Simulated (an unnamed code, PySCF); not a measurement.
Complex: HF (SMILES F) (first 2 atoms) with H4OSi (SMILES O[SiH3]); geometry from B3LYP-D3(BJ)/def2-TZVP, rigid monomers moved along the line of their centres of mass till H2···O3 is 1.94 Å.
(charge 0, multiplicity 1):
| atom | x (Å) | y (Å) | z (Å) |
|---|---|---|---|
| F | 1.0115 | -1.0279 | 0.1895 |
| H | 0.8410 | -0.8343 | 1.0964 |
| O | 0.4132 | -0.3811 | 2.9313 |
| Si | -0.7899 | 0.6419 | 3.4788 |
| H | 0.9660 | -0.8383 | 3.5710 |
| H | -1.7608 | -0.1062 | 4.3081 |
| H | -1.4264 | 1.1661 | 2.2591 |
| H | -0.2038 | 1.7341 | 4.2872 |

Counterpoise-corrected where a basis set is named; no monomer relaxation.

Frozen-core correlation. CBS(a, b) extrapolates the correlation energy as X⁻³ and adds the Hartree–Fock energy of set b.

Run with the unnamed code; PySCF for the dispersion terms.

The comparison value is -7.51 kcal/mol (MP2/CBS(aug-cc-pV(D+d)Z, aug-cc-pV(T+d)Z) + ΔCCSD(T)/aug-cc-pV(D+d)Z). It is a level with limits of its own, not the exact answer.

Order these levels by how close they come to the comparison value for the interaction energy, closest first: r2SCAN/def2-TZVPPD, B3LYP-D3(BJ)/def2-TZVPPD, PBE0-D4/def2-TZVPPD. Give each level's value less the comparison value.

r2SCAN/def2-TZVPPD (-0.18 kcal/mol), PBE0-D4/def2-TZVPPD (-0.45 kcal/mol), B3LYP-D3(BJ)/def2-TZVPPD (-0.61 kcal/mol)
